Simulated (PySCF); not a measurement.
A GIAO shielding run with PySCF 2.14 (density fitting, non-relativistic, gas phase) on SMILES S(C(C)=O)[SiH3], C2H6OSSi:

```
$ OMP_NUM_THREADS=1 python probes_run.py task.json out

{"job": {"kind": "nmr", "xc": "KT3", "basis": "pcSseg-2", "pop": false}, "charge": 0, "multiplicity": 1}
C     -2.079740     0.359709     0.564337
C     -0.670840     0.235656     0.059276
O     -0.275252     0.700395    -0.978333
S      0.418995    -0.687336     1.150015
Si     2.175087    -0.462056    -0.105088
H     -2.085559     0.862224     1.543151
H     -2.672784     0.933495    -0.158711
H     -2.518094    -0.639681     0.705190
H      3.232038    -1.180567     0.664924
H      2.540866     0.972148    -0.251748
H      1.973102    -1.120053    -1.423582
```

Hardware: 1 thread of an Arm Neoverse V2, shared host.

Task: How large is the calculation?

Result: 56 electrons, 278 basis functions and 807 auxiliary functions.

Task: How long does it take, and how much memory does it need?

Result: 40 s of wall time, with 16 SCF cycles; peak memory 0.87 GiB. Times on a shared host scatter by some tens of per cent.

Task: And these other runs on the same molecule and hardware: GIAO shielding at B3LYP/pcSseg-2; GIAO shielding at B97-D/pcSseg-2; GIAO shielding at BLYP/pcSseg-2; GIAO shielding at BP86/pcSseg-2; GIAO shielding at HF/pcSseg-2; GIAO shielding at KT2/pcSseg-2?

Result: B3LYP/pcSseg-2: 278 functions, 35 s; B97-D/pcSseg-2: 278 functions, 42 s; BLYP/pcSseg-2: 278 functions, 40 s; BP86/pcSseg-2: 278 functions, 39 s; HF/pcSseg-2: 278 functions, 20 s; KT2/pcSseg-2: 278 functions, 41 s.
